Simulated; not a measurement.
Input file:

```yaml
crystal:
  periodic: [false, false, false]
  atoms:
    - { symbol: B, position_ang: [0.1211, -2.8008, 0.2065] }
    - { symbol: "N", position_ang: [0.3609, -1.3571, 0.7198] }
    - { symbol: P, position_ang: [-0.4958, -0.1583, -0.3596] }
    - { symbol: O, position_ang: [0.8747, -0.128, -1.5514] }
    - { symbol: "N", position_ang: [0.1577, 1.2678, 0.5296] }
    - { symbol: Al, position_ang: [-0.5586, 2.8389, -0.32] }
    - { symbol: H, position_ang: [-0.5198, -2.9305, -0.7944] }
    - { symbol: H, position_ang: [0.5329, -3.6776, 0.7678] }
    - { symbol: H, position_ang: [-0.0848, -1.2745, 1.7019] }
    - { symbol: H, position_ang: [1.658, -0.033, -1.0342] }
    - { symbol: H, position_ang: [-0.2841, 1.2544, 1.5202] }
    - { symbol: H, position_ang: [0.4457, 3.9492, -0.8755] }
    - { symbol: H, position_ang: [-2.1874, 3.0145, -0.4958] }
basis:
  gaussian: { orbitals: def2-SVP }
hamiltonian:
  xc: { name: BHLYP }
  dispersion: d4
relax:
  f_tol: 0.02
  max_steps: 50
```

Launched with:

```bash
$ dft run input.yaml --threads 2 --pin off --max-ram 3072MiB --backend cpu --events-out ev --progress --plain --runs-dir out
```

Hardware: 2 threads of Intel(R) Xeon(R) Platinum 8259CL CPU @ 2.50GHz (Skylake/Cascade Lake), on a shared host.

Question: Roughly how long does this run take, and how much memory?

Answer: 4.3 min, with a peak of 0.35 GiB, for 50 ionic steps.
